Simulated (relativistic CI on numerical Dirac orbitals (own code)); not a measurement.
# Electric-dipole lines of Mc⁺

These numbers are calculated, not measured: Dirac-Coulomb-Breit CI, KLI orbitals optimised for each configuration, model QED, valence Slater integrals scaled by 0.85, P86 correlation energy added to each configuration (own radial code, finite nucleus).

Configuration list (outside the closed core [Rn] 5f14 6d10): 7s2.7p2, 7s2.7p.7d, 7s2.7p.8s, 7s.7p3, 7s2.7d2, 7s2.7p.8p, 7s2.7p.9s, 7s2.7p.8d, 7s2.7p.9p, 7s2.6f2, 7s2.7p.6f, 7s2.7p.7f, 7s2.7p.5g, 7s2.7p.9d, 7s2.7p.8f, 7s2.7p.9f. Levels of other configurations are missing.

```tsv
λ vac (nm)	Lower	Upper	A (s⁻¹)	gf	Branching (%)
85.691	7s2.7p2 3P_0 [1]	7s2.7p.9s 3P°_1 [17]	3.20e+08	1.06e-01	56.9
97.597	7s2.7p2 3P_0 [1]	7s2.7p.7d 3D°_1 [11]	2.26e+09	9.67e-01	92.5
119.37	7s2.7p2 3P_0 [1]	7s2.7p.8s 3P°_1 [5]	4.44e+08	2.85e-01	48.6
173.63	7s2.7p2 3P_1 [2]	7s2.7p.7d 3D°_1 [11]	1.58e+08	2.15e-01	6.5
175.72	7s2.7p2 3P_1 [2]	7s2.7p.7d 3P°_2 [10]	9.01e+08	2.09e+00	95.3
183.87	7s2.7p2 1D_2 [3]	7s2.7p.7d 3F°_3 [12]	1.06e+09	3.77e+00	100.0
185.50	7s2.7p2 1D_2 [3]	7s2.7p.7d 3D°_1 [11]	2.54e+07	3.92e-02	1.0
187.89	7s2.7p2 1D_2 [3]	7s2.7p.7d 3P°_2 [10]	4.42e+07	1.17e-01	4.7
193.38	7s2.7p2 1D_2 [3]	7s2.7p.7d 3F°_2 [7]	1.67e+08	4.68e-01	99.5
257.04	7s2.7p2 3P_1 [2]	7s2.7p.8s 3P°_1 [5]	1.05e+08	3.12e-01	11.5
259.71	7s2.7p2 3P_1 [2]	7s2.7p.8s 3P°_0 [4]	5.59e+08	5.65e-01	100.0
283.96	7s2.7p2 1D_2 [3]	7s2.7p.8s 3P°_1 [5]	3.65e+08	1.32e+00	39.9
377.81	7s2.7p.8s 3P°_1 [5]	7s2.7p2 1S_0 [15]	3.47e+05	7.43e-04	95.4
425.67	7s2.7p.8s 3P°_1 [5]	7s2.7p.8p 3D_2 [14]	1.94e+08	2.64e+00	97.8
426.99	7s2.7p.8s 3P°_0 [4]	7s2.7p.8p 3P_1 [13]	1.35e+08	1.11e+00	64.9
434.40	7s2.7p.8s 3P°_1 [5]	7s2.7p.8p 3P_1 [13]	6.81e+07	5.78e-01	32.8
550.19	7s2.7p.8p 3D_1 [6]	7s2.7p.9s 3P°_1 [17]	3.63e+07	4.95e-01	6.4
554.06	7s2.7p.8p 3D_1 [6]	7s2.7p.9s 3P°_0 [16]	4.80e+07	2.21e-01	15.3
575.43	7s2.7p.8s 3P°_1 [5]	7s2.7p2 3P_2 [9]	1.90e+06	4.72e-02	99.8
581.52	7s2.7p.8s 3P°_1 [5]	7s2.7p.8p 3P_0 [8]	9.29e+07	4.71e-01	100.0
635.69	7s2.7p.8p 3P_0 [8]	7s2.7p.9s 3P°_1 [17]	1.21e+07	2.20e-01	2.1
643.14	7s2.7p2 3P_2 [9]	7s2.7p.9s 3P°_1 [17]	2.28e+06	4.24e-02	0.4
660.02	7s2.7p.8s 3P°_0 [4]	7s2.7p.8p 3D_1 [6]	2.38e+07	4.67e-01	33.8
677.89	7s2.7p.8s 3P°_1 [5]	7s2.7p.8p 3D_1 [6]	4.67e+07	9.66e-01	66.2
```

Terms are leading LS components. Brackets give the number of a level in order of energy, since labels repeat. The list gives strong lines, with weight on those to low levels, without lines whose two gauges differ by over a factor of 2.5, among the lowest 17 of 161 levels, so that lines to higher ones, which can be the strongest, are missing, and without lines across small gaps between configurations, and without 4 lines that miss the measured interval by over 3.5 %, start from a term whose rates miss tabulated ones by over 60 %, have gauges far apart or, lacking measured levels, span too small a gap for the errors found; lines with a level outside our table were not tested and can miss by more. Levels whose partners in the same complex of configurations lie outside the list can be far off, and so can their lines. Rates are taken at the computed energies, electric ones in the length gauge.

For a near-neutral ion this model can misplace configurations by up to about 10,000 cm⁻¹ (more where the count of f electrons changes) and terms by 10 to 25 % of their spread. Rates follow the energies as ν³ (E1, M1) or ν⁵ (E2), so they and the lifetimes can be off by large factors. The fine structure of a lone outer electron comes out too small, for d and f at times inverted, and misplaced configurations move strength between like terms.

LS names give the leading component of a level, which can be under half, so a name can repeat, a term be missing and a line seem to break the LS rules.

Cost: the calculation behind this took 5.6 s on one thread (processor not recorded).
